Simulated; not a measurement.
The palladium ion Pd40+, configuration [He] 2s2 2p1.5 3s0.5 (fractional occupations, a model configuration). Calculated with a radial shooting solver on a logarithmic mesh with Libxc functionals: scalar-relativistic Kohn-Sham, XLYP, spin-unpolarised, spherical densities, point nucleus.

Local quantities along the radius. ELF = 1/(1 + alpha^2) is the electron localisation function; alpha = (tau - tau_W)/tau_unif compares the Pauli kinetic energy density with that of the uniform gas; 4 pi r^2 rho is in e/bohr; r v_xc is r times the local exchange-correlation potential (hartree bohr); s = |grad rho|/(2 (3 pi^2)^(1/3) rho^(4/3)) is the reduced gradient. tau is taken from the large components.

r (bohr)	ELF	alpha	4 pi r^2 rho	r v_xc	s
0.001373	1.000	0.005337	2.027	-0.1088	0.6501
0.001745	1.000	0.005411	3.078	-0.1213	0.5961
0.0022	1.000	0.005594	4.569	-0.1370	0.5572
0.002775	1.000	0.005918	6.706	-0.1566	0.5294
0.0035	1.000	0.006431	9.707	-0.1807	0.5112
0.004449	1.000	0.007250	13.97	-0.2106	0.5017
0.00561	1.000	0.008470	19.42	-0.2447	0.5012
0.007075	1.000	0.01038	26.24	-0.2838	0.5097
0.008923	1.000	0.01350	34.20	-0.3271	0.5282
0.01134	1.000	0.01916	42.91	-0.3747	0.5603
0.01431	0.999	0.02955	50.40	-0.4206	0.6077
0.01804	0.997	0.05119	55.08	-0.4621	0.6767
0.02293	0.989	0.1049	54.94	-0.4941	0.7790
0.02892	0.943	0.2469	49.12	-0.5084	0.9127
0.03648	0.692	0.6666	39.26	-0.5044	1.057
0.046	0.250	1.734	29.48	-0.4901	1.078
0.05848	0.121	2.690	24.49	-0.4759	0.7428
0.07375	0.265	1.665	26.14	-0.5368	0.4132
0.093	0.665	0.7091	29.85	-0.6490	0.4461
0.1173	0.851	0.4187	28.73	-0.6840	0.6884
0.1491	0.793	0.5103	20.21	-0.6387	1.096
0.188	0.304	1.512	10.36	-0.5479	1.635
0.2371	0.043	4.700	4.696	-0.4853	1.806
0.2991	0.083	3.327	2.748	-0.4357	1.595
0.3802	0.588	0.8374	1.464	-0.3517	2.584
0.4794	0.951	0.2267	0.4492	-0.3380	5.432
0.6046	0.994	0.07873	0.06293	-0.4922	13.83
0.7686	0.999	0.03354	0.003032	-1.555	48.58

On this mesh the ELF has minima near r = 0.058, 0.27 bohr, which separate the shells, and maxima near 0.13 (0.85).

Run time: the run behind this needed 0.09 s (wall time) on one thread (processor not recorded).
